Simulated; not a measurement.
A set of 12 reactions (redistribution), with CCSD(T)/CBS values in kJ/mol:

| reaction | ΔE |
| --- | --- |
| `CC1=[N+](C)[In-]([Cl])([Cl])[N]1C` + `CSB(C)C` → `C[S][In]([Cl])[Cl]` + `CC1=[N+](C)[B-](C)(C)N1C` | 25.1 |
| `CC1=[N+](C)[In-]([Cl])([Cl])[N]1C` + `CC(C)[NH][AlH2]` → `CC(C)[NH][In]([Cl])[Cl]` + `CC1=[N+](C)[AlH2-][N]1C` | 11.2 |
| `C[O][Mg][S]C` + `C[O][GeH]([OH])[OH]` → `C[S][Mg][OH]` + `C[O][GeH]([OH])[O]C` | -2.3 |
| `C[O][Mg][S]C` + `CS[SiH](N)Cl` → `C[S][Mg][NH2]` + `CO[SiH](Cl)SC` | 19.9 |
| `N[SiH2][SiH](N)F` + `F[SiH2][CH2][AlH2]` → `N[Si@H](F)[Si@@H](N)F` + `[AlH2][CH2][SiH3]` | -11.5 |
| `C[B](F)[GeH2][Cl]` + `BCI` → `CB(F)CI` + `[BH2][GeH2][Cl]` | 14.9 |
| `N[SiH2][SiH](N)F` + `CN([SiH2]F)[SiH](O)O` → `N[SiH2][Si](N)(F)F` + `CN([SiH3])[SiH](O)O` | -1.1 |
| `C[O][Mg][S]C` + `CC[SiH](F)[SiH3]` → `C[CH2][Mg][O]C` + `CS[SiH](F)[SiH3]` | 70.8 |
| `[SiH3][O][Cd][SH]` + `NB(Cl)O[SiH3]` → `[SiH3][O][Cd][Cl]` + `NB(S)O[SiH3]` | 2.2 |
| `N[SiH2][SiH](N)F` + `OC([SiH3])O[SiH3]` → `N[SiH](F)[SiH2][SiH3]` + `NC(O)O[SiH3]` | 28.0 |
| `N[SiH2][SiH](N)F` + `C[S][GeH2][OH]` → `N[SiH2][GeH2][OH]` + `CS[SiH](N)F` | -39.7 |
| `N[SiH2][SiH](N)F` + `N[Si@H](F)S[Si@@H](N)O` → `N[Si@@H](F)S[Si@@H](N)F` + `N[SiH2][SiH](N)O` | 8.8 |

Program: an electronic-structure code. Geometries: PBE0-D4/def2-TZVP. ΔE: electronic, gas phase. CBS: MP2 limit from def2 TZ/QZ plus the TZ coupled-cluster correction, frozen cores. DFT in def2-TZVPP. B3LYP here is the variant with VWN-RPA as its local correlation; programs differ in this. def2 core potentials past Kr. For Cd, Ge, I, In, Mg outer-core shells are correlated without core-valence functions, which leaves a few kJ/mol of doubt a bond. Scalar relativity is left out up to krypton. One conformer a species, not always the lowest. Close contacts that the SMILES don't draw, and that count in the energies: I···B 2.50 Å in `BCI`.

**Question.** Give the mean, mean absolute and largest difference (level minus CCSD(T)/CBS, kJ/mol) for: B3LYP-D4, ωB97M-V, PBE, r2SCAN, PBE0, B3LYP, HF/def2-TZVPP, MP2/def2-TZVPP, CCSD/def2-TZVPP, CCSD(T)/def2-TZVPP, HF/def2-QZVPP, MP2/def2-QZVPP, HF/CBS(def2), MP2/CBS(def2). (Best estimate.)

**Answer.** The calculation gave: 
```tsv
level	mean	mean absolute	largest
B3LYP-D4	-1.7	3.2	-15.9
ωB97M-V	-1.5	2.6	-11.3
PBE	-2.2	8.1	-24.6
r2SCAN	-1.5	3.9	-10.6
PBE0	-2.3	5.8	-20.0
B3LYP	-0.9	3.2	-13.9
HF/def2-TZVPP	-0.2	7.8	-24.8
MP2/def2-TZVPP	0.3	2.5	-8.7
CCSD/def2-TZVPP	-0.8	2.2	-6.4
CCSD(T)/def2-TZVPP	-0.6	1.9	-4.5
HF/def2-QZVPP	0.0	8.2	-24.5
MP2/def2-QZVPP	0.7	2.2	7.2
HF/CBS(def2)	0.1	8.3	-24.5
MP2/CBS(def2)	0.9	2.5	8.4
```

The largest T1 diagnostic in the set is 0.014, for `[SiH3][O][Cd][SH]` (customary mark 0.02).

CCSD(T)/CBS is a level of theory with its own doubt, and the functionals carry their triple-zeta basis error, so these figures describe this set and don't rank the functionals.

Wall-clock times of runs on species here (7 to 24 atoms): PBE0-D4/def2-TZVPP single point (41 runs), 1.7 to 20 s each on 2 to 4 threads, plus one NVIDIA H100 GPU for 12 of the runs; B97M-V/def2-TZVPP single point (26 runs), 3.9 to 18 s each on 2 to 4 threads, plus one NVIDIA H100 GPU for 5 of the runs; PBE0-D4/def2-TZVP relaxation (41 runs), 10 s to 5.6 min each on 2 to 4 threads, plus one NVIDIA H100 GPU for 13 of the runs; PBE0-D4/def2-TZVP vibrational analysis (23 runs), 53 s to 5.2 min each on 2 to 4 threads, plus one NVIDIA H100 GPU for 3 of the runs. They ran on various AMD EPYC, Arm Neoverse and Intel Xeon processors (where recorded). Some hosts and some GPUs were shared, and the program was a development build.
